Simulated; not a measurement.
The gradient vanishes at this geometry of [SiH(OH)2]+.

```xyz
6

Si    -0.3242     0.0000     0.2323
H     -1.3365     0.0000     1.2997
O     -0.8991     0.0000    -1.2373
H     -0.3994     0.0000    -2.0765
O      1.2426     0.0000     0.4644
H      1.7168     0.0000     1.3176
```
Charge +1, spin multiplicity 1.

Is this stationary point a minimum or a saddle point for PBE-D3(BJ)/def2-TZVP, restricted as run? Give the evidence from the Hessian.

Minimum. Harmonic wavenumbers (cm⁻¹): 302, 410, 441, 573, 636, 678 (the lowest ones). The finite-difference Hessian keeps the D3 coordination weights fixed.
